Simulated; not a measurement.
Reactions of `C#C[SiH](Cl)Cl`.

Program: an electronic-structure code. Geometries: PBE0-D4/def2-TZVP. ΔE: electronic, gas phase. CCSD(T)/CBS adds triple-zeta CCSD(T) − MP2 to the extrapolated MP2 energy (def2 sets, frozen cores). This one scheme is used for every species. Double bonds are as drawn, so ΔE can hold a change between cis and trans. DFT in def2-TZVPP. B3LYP here is the variant with VWN-RPA as its local correlation; programs differ in this. Open shells (•) are unrestricted, without spin–orbit coupling. Elements past krypton have def2 core potentials. For Ge, In outer-core shells are correlated without core-valence functions, which leaves a few kJ/mol of doubt a bond. Scalar relativity is left out up to krypton. Each species was taken in one conformer, which may not be the lowest.

```json
{"reaction": "`C#C[SiH](Cl)Cl` → `Cl[Si]Cl` + `C#C`", "HF/CBS(def2) (kcal/mol)": "43.0", "CCSD/CBS(def2) (kcal/mol)": "43.7", "PBE0-D4 (kcal/mol)": "44.5", "B3LYP-D4 (kcal/mol)": "40.5", "CCSD(T)/CBS(def2) (kcal/mol)": "43.8"}
{"reaction": "`C#C[SiH](Cl)Cl` + H–F → `C#C[SiH](F)Cl` + HCl", "HF/CBS(def2) (kcal/mol)": "-15.0", "CCSD/CBS(def2) (kcal/mol)": "-11.0", "PBE0-D4 (kcal/mol)": "-9.0", "B3LYP-D4 (kcal/mol)": "-11.4", "CCSD(T)/CBS(def2) (kcal/mol)": "-10.3"}
{"reaction": "`C#C[SiH](Cl)Cl` + CH₃NH₂ → `NC[SiH](Cl)Cl` + `C#C`", "HF/CBS(def2) (kcal/mol)": "11.5", "CCSD/CBS(def2) (kcal/mol)": "8.8", "PBE0-D4 (kcal/mol)": "7.8", "B3LYP-D4 (kcal/mol)": "8.4", "CCSD(T)/CBS(def2) (kcal/mol)": "8.6"}
{"reaction": "`C#C[SiH](Cl)Cl` + `[Cl][InH][Cl]` → `C#[C][In]([Cl])[Cl]` + `Cl[SiH2]Cl`", "HF/CBS(def2) (kcal/mol)": "3.0", "CCSD/CBS(def2) (kcal/mol)": "4.2", "PBE0-D4 (kcal/mol)": "6.2", "B3LYP-D4 (kcal/mol)": "6.6", "CCSD(T)/CBS(def2) (kcal/mol)": "4.2"}
{"reaction": "`C#C[SiH](Cl)Cl` + `C#[C][GeH]([CH3])[F]` → `C#C[Si](Cl)(Cl)C#C` + `[CH3][GeH2][F]`", "HF/CBS(def2) (kcal/mol)": "-1.4", "CCSD/CBS(def2) (kcal/mol)": "-2.6", "PBE0-D4 (kcal/mol)": "-3.6", "B3LYP-D4 (kcal/mol)": "-4.0", "CCSD(T)/CBS(def2) (kcal/mol)": "-2.9"}
{"reaction": "`C#C[SiH](Cl)Cl` + `N[SiH](O)O` → `O[SiH](O)N[SiH](Cl)Cl` + `C#C`", "HF/CBS(def2) (kcal/mol)": "-10.0", "CCSD/CBS(def2) (kcal/mol)": "-10.0", "PBE0-D4 (kcal/mol)": "-9.2", "B3LYP-D4 (kcal/mol)": "-9.9", "CCSD(T)/CBS(def2) (kcal/mol)": "-9.8"}
{"reaction": "`C#C[SiH](Cl)Cl` + H₂O → `O[SiH](Cl)Cl` + `C#C`", "HF/CBS(def2) (kcal/mol)": "-21.1", "CCSD/CBS(def2) (kcal/mol)": "-17.6", "PBE0-D4 (kcal/mol)": "-16.4", "B3LYP-D4 (kcal/mol)": "-17.7", "CCSD(T)/CBS(def2) (kcal/mol)": "-17.0"}
{"reaction": "`C#C[SiH](Cl)Cl` + NH₃ → `N[SiH](Cl)Cl` + `C#C`", "HF/CBS(def2) (kcal/mol)": "-9.2", "CCSD/CBS(def2) (kcal/mol)": "-7.5", "PBE0-D4 (kcal/mol)": "-6.6", "B3LYP-D4 (kcal/mol)": "-7.0", "CCSD(T)/CBS(def2) (kcal/mol)": "-7.0"}
{"reaction": "`C#C[SiH](Cl)Cl` + `[CH3]`• → `C#C[Si](Cl)Cl`• + CH₄", "HF/CBS(def2) (kcal/mol)": "-7.6", "CCSD/CBS(def2) (kcal/mol)": "-13.5", "PBE0-D4 (kcal/mol)": "-18.2", "B3LYP-D4 (kcal/mol)": "-17.3", "CCSD(T)/CBS(def2) (kcal/mol)": "-14.6"}
{"reaction": "`C#C[SiH](Cl)Cl` + `O[SiH2]/C=C/[SiH3]` → `O[SiH2][SiH](Cl)Cl` + `C#C/C=C\\[SiH3]`", "HF/CBS(def2) (kcal/mol)": "15.6", "CCSD/CBS(def2) (kcal/mol)": "13.6", "PBE0-D4 (kcal/mol)": "8.1", "B3LYP-D4 (kcal/mol)": "9.9", "CCSD(T)/CBS(def2) (kcal/mol)": "13.1"}
```

Largest T1 diagnostic: 0.019, for `C#C[Si](Cl)Cl`•.

Wall times of runs on species here (2 to 13 atoms): PBE0-D4/def2-TZVPP single point (26 runs), 0.15 to 8.5 s each on 2 to 4 threads, plus one NVIDIA H100 GPU for one of the runs; B3LYP-D4/def2-TZVPP single point (26 runs), 0.25 to 13 s each on 2 to 4 threads, plus one NVIDIA H100 GPU for one of the runs; CCSD(T)/def2-TZVPP single point (26 runs), 0.25 s to 5.1 min each on 2 to 4 threads, plus one NVIDIA H100 GPU for 4 of the runs; PBE0-D4/def2-TZVP relaxation (26 runs), 0.65 to 71 s each on 2 to 4 threads, plus one NVIDIA H100 GPU for one of the runs; PBE0-D4/def2-TZVP vibrational analysis (22 runs), 0.8 s to 4.8 min each on 2 to 4 threads. They ran on various AMD EPYC and Arm Neoverse processors (where recorded). Some hosts and some GPUs were shared, and the program was a development build.
